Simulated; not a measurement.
input.yaml

```yaml
crystal:
  periodic: [false, false, false]
  atoms:
    - { symbol: B, position_ang: [0.0, 0.0, 0.0] }
    - { symbol: "N", position_ang: [0.0, 0.0, 1.9] }
    - { symbol: H, position_ang: [-0.877, -0.2713, 2.43] }
    - { symbol: H, position_ang: [0.877, 0.2713, 2.43] }
    - { symbol: O, position_ang: [1.2211, 0.0, -0.705] }
    - { symbol: H, position_ang: [1.5209, -0.9519, -0.8599] }
    - { symbol: Cl, position_ang: [-1.6108, 0.0, -0.93] }
    - { symbol: O, position_ang: [-0.4975, 1.5446, 0.5392] }
    - { symbol: Si, position_ang: [-1.9805, 2.2544, 0.1936] }
    - { symbol: H, position_ang: [-2.8239, 1.2989, -0.5187] }
    - { symbol: H, position_ang: [-2.6349, 2.6466, 1.4384] }
    - { symbol: H, position_ang: [-1.7733, 3.4352, -0.6396] }
    - { symbol: H, position_ang: [-0.3332, 1.0344, 1.5734] }
basis:
  gaussian: { orbitals: def2-SVP }
hamiltonian:
  xc: pbe
relax:
  f_tol: 0.15
  max_steps: 25
  restrain:
    - { distance: [0, 7], at: 2.61, k: 30.0 }
    - { distance: [12, 1], at: 2.26, k: 30.0 }
    - { distance: [0, 1], at: 1.55, k: 30.0 }
    - { distance: [12, 7], at: 1.01, k: 30.0 }
```

Command:

```bash
$ dft run input.yaml --threads 4 --pin off --max-ram 5120MiB --backend cpu --events-out ev --progress --plain --runs-dir out
```

Hardware: 4 threads of Intel(R) Xeon(R) 6975P-C (Granite Rapids), on a shared host.

Task: Roughly how long does this run take, and how much memory?

Result: 14 s, with a peak of 0.21 GiB, for 14 ionic steps.
